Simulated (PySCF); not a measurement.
C2H6ClGe, charge +1, singlet, at a GFN2-xTB geometry (a state made from the parent by changing its charge). Base run: PBE/3-21G (PySCF).

Here is a job for PySCF.
```python
from pyscf import gto, scf, dft

mol = gto.Mole()
mol.atom = '''
    C    -1.619831   -1.349669    0.287599
    Ge    0.036458   -0.261584    0.064994
    C     1.928499   -0.859630    0.263586
    Cl   -0.239774    1.716982   -0.428055
    H    -1.589496   -1.878934    1.241421
    H    -1.675737   -2.085214   -0.517536
    H    -2.487493   -0.689192    0.247637
    H     2.590702   -0.068295   -0.091352
    H     2.129092   -1.065275    1.317156
    H     2.090406   -1.775304   -0.307328
'''
mol.basis = '3-21g'
mol.charge = 1
mol.spin = 0
mol.verbose = 4
mol.build()

mf = dft.RKS(mol)
mf.xc = 'pbe'
mf.kernel()
mf.analyze()
```

Variants of this job, named by their change:

```csv
change,ΔE vs base (mEh),fitting functions
base,0.000,-
auxbasis = autoaux,-4.921,564
auxbasis = even-tempered beta=2.0,-5.154,464
auxbasis = even-tempered beta=3.0,-11.952,298
auxbasis = def2-universal-jkfit,-0.645,652
auxbasis = def2-universal-jfit,-4.681,273
auxbasis = cc-pvtz-ri,-9264.4,630
auxbasis = def2-tzvp-ri,-9568.3,514
auxbasis = default (with mf = mf.density_fit()),-0.645,652
auxbasis = cc-pvdz-jkfit,-0.718,561
```

A fitting set is made for a task (jfit for Coulomb, jkfit for Coulomb and exchange, ri for correlation) and for a family of orbital bases.
